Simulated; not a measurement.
All-electron atom: the mercury ion Hg53+ in [Ne] 3s1.75 3p6 3d9 4s0.25 (fractional occupations, a model configuration). All-electron calculation, Dirac Kohn-Sham, RPBE, spin-unpolarised, spherical densities, finite nucleus; open shells fill j = l - 1/2 first; Fermi nuclear charge, rms radius 5.4648 fm. Program: a radial shooting solver on a logarithmic mesh with Libxc functionals.

Radial electron density D(r) = 4 pi r^2 rho(r):

```
   r/bohr * D(r) (the largest magnitude, 144, reaches the edge; | marks zero)
 0.002327 |             *
 0.002603 |               *
 0.002935 |                 *
 0.003309 |                    *
 0.003731 |                       *
 0.004207 |                         *
 0.004743 |                             *
 0.005348 |                                *
 0.006029 |                                   *
 0.006744 |                                     *
 0.007604 |                                        *
 0.008573 |                                         *
 0.009666 |                                           *
   0.0109 |                                           *
  0.01229 |                                           *
  0.01385 |                                          *
  0.01562 |                                         *
  0.01747 |                                       *
   0.0197 |                                      *
  0.02221 |                                      *
  0.02504 |                                      *
  0.02824 |                                        *
  0.03184 |                                           *
   0.0359 |                                               *
  0.04047 |                                                  *
  0.04527 |                                                     *
  0.05104 |                                                      *
  0.05755 |                                                     *
  0.06489 |                                                 *
  0.07316 |                                             *
  0.08249 |                                         *
    0.093 |                                       *
   0.1049 |                                       *
   0.1173 |                                         *
   0.1322 |                                           *
   0.1491 |                                           *
   0.1681 |                                        *
   0.1895 |                                  *
   0.2137 |                         *
    0.241 |                *
   0.2717 |         *
   0.3039 |    *
   0.3426 | *
   0.3863 |*
   0.4356 *
   0.4911 *
   0.5537 *
   0.6243 *
   0.7039 *
   0.7873 *
   0.8877 *
```

D(r) has 3 maxima, at r = 0.0112, 0.0506, 0.143 bohr, and minima at 0.0224, 0.0976 bohr, inside which lie 2.05, 11.25 electrons.

Timing: the calculation behind this took 0.1 s of wall time on one thread (processor not recorded).
